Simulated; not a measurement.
Species: the erbium ion Er+. Configuration: [Kr] 4d10 4f12 5s1.75 5p6 6s1 5d0.25 (fractional occupations, a model configuration). All-electron calculation, Dirac Kohn-Sham, LDA (Slater exchange, VWN5 correlation), spin-unpolarised, spherical densities, finite nucleus; open shells fill j = l - 1/2 first; Fermi nuclear charge, rms radius 5.2516 fm. Program: a radial shooting solver on a logarithmic mesh with Libxc functionals.

Unscreened Slater integrals over Kohn-Sham orbitals (eV). Large and small components are both included. Empty in this configuration: 5d5/2.

| integral | value |
|---|---|
| F0(5d3/2,5d3/2) | 9.3928 |
| F2(5d3/2,5d3/2) | 4.6359 |
| F0(5d3/2,6s1/2) | 7.7109 |
| G2(5d3/2,6s1/2) | 2.7316 |
| F0(5d3/2,4f7/2) | 12.437 |
| F2(5d3/2,4f7/2) | 2.7394 |
| G3(5d3/2,4f7/2) | 1.0983 |
| G5(5d3/2,4f7/2) | 0.80701 |
| F0(5d3/2,4f5/2) | 12.466 |
| F2(5d3/2,4f5/2) | 2.6852 |
| G1(5d3/2,4f5/2) | 1.4228 |
| G3(5d3/2,4f5/2) | 1.0488 |
| F0(5d3/2,5d5/2) | 9.2392 |
| F2(5d3/2,5d5/2) | 4.5561 |
| G2(5d3/2,5d5/2) | 4.5534 |
| G4(5d3/2,5d5/2) | 2.9170 |
| F0(6s1/2,6s1/2) | 6.9127 |
| F0(6s1/2,4f7/2) | 8.9953 |
| G3(6s1/2,4f7/2) | 0.34915 |
| F0(6s1/2,4f5/2) | 9.0081 |
| G3(6s1/2,4f5/2) | 0.33384 |
| F0(6s1/2,5d5/2) | 7.6369 |
| G2(6s1/2,5d5/2) | 2.8246 |
| F0(4f7/2,4f7/2) | 31.177 |
| F2(4f7/2,4f7/2) | 14.338 |
| F4(4f7/2,4f7/2) | 8.9089 |
| F6(4f7/2,4f7/2) | 6.3856 |
| F0(4f7/2,4f5/2) | 31.506 |
| F2(4f7/2,4f5/2) | 14.514 |
| F4(4f7/2,4f5/2) | 9.0222 |
| G2(4f7/2,4f5/2) | 14.475 |
| G4(4f7/2,4f5/2) | 8.9996 |
| G6(4f7/2,4f5/2) | 6.4521 |
| F0(4f7/2,5d5/2) | 12.072 |
| F2(4f7/2,5d5/2) | 2.5708 |
| F4(4f7/2,5d5/2) | 1.2153 |
| G1(4f7/2,5d5/2) | 1.3802 |
| G3(4f7/2,5d5/2) | 1.0096 |
| G5(4f7/2,5d5/2) | 0.74292 |
| F0(4f5/2,4f5/2) | 31.842 |
| F2(4f5/2,4f5/2) | 14.696 |
| F4(4f5/2,4f5/2) | 9.1404 |
| F0(4f5/2,5d5/2) | 12.099 |
| F2(4f5/2,5d5/2) | 2.5181 |
| F4(4f5/2,5d5/2) | 1.1782 |
| G1(4f5/2,5d5/2) | 1.2968 |
| G3(4f5/2,5d5/2) | 0.96157 |
| G5(4f5/2,5d5/2) | 0.71050 |
| F0(5d5/2,5d5/2) | 9.0932 |
| F2(5d5/2,5d5/2) | 4.4856 |
| F4(5d5/2,5d5/2) | 2.8725 |

Timing: the calculation behind this needed 0.22 s (wall time) on one thread (processor not recorded).
